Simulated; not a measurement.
Start from `C[O][W]([OH])([OH])([OH])=[S]` and change one atom or group to get `[OH][W]([OH])([OH])([OH])=[S]`.

PBE0-D4/def2-TZVP geometries, multiplicity 1. Each molecule was computed in one conformer, which needn't be the lowest.

Elements past krypton have def2 core potentials.

| property | `C[O][W]([OH])([OH])([OH])=[S]` |
| --- | --- |
| LUMO energy (PBE/def2-TZVPP) / eV | -3.19 |
| HOMO–LUMO gap (PBE0/def2-TZVPP) / eV | 5.08 |
| size of the dipole moment (PBE/def2-TZVPP) / D | 3.04 |
| HOMO–LUMO gap (PBE/def2-TZVPP) / eV | 3.03 |
| LUMO energy (PBE0/def2-TZVPP) / eV | -2.41 |
| HOMO energy (PBE/def2-TZVPP) / eV | -6.21 |

Question: Give the same properties after the change, and the shifts. (An estimate is asked.)

Answer: Computed: 
```csv
property,`[OH][W]([OH])([OH])([OH])=[S]`,shift
LUMO energy (PBE/def2-TZVPP) / eV,-3.37,-0.18
HOMO–LUMO gap (PBE0/def2-TZVPP) / eV,5.13,0.05
size of the dipole moment (PBE/def2-TZVPP) / D,3.05,0.01
HOMO–LUMO gap (PBE/def2-TZVPP) / eV,3.05,0.02
LUMO energy (PBE0/def2-TZVPP) / eV,-2.57,-0.16
HOMO energy (PBE/def2-TZVPP) / eV,-6.42,-0.21
```

With PBE0 the HOMO falls by 0.21 eV and the LUMO falls by 0.16 eV, so the gap widens by about 0.05 eV. PBE moves the HOMO by -0.21 eV and ωB97M-V by -0.21 eV. The zero-point energy changes by -75.5 kJ/mol with -9 modes. Dipoles are sizes alone; their direction can turn.

Wall times of runs on species here (10 to 13 atoms): PBE0-D4/def2-TZVPP single point (2 runs), 3.6 to 8.5 s each; PBE0-D4/def2-TZVP vibrational analysis (2 runs), 58 s to 1.7 min each. They ran on one NVIDIA H100 GPU, with 2 to 3 threads of AMD EPYC 7R13 (where recorded). Some hosts and some GPUs were shared, so the times are rough. The program was a development build.
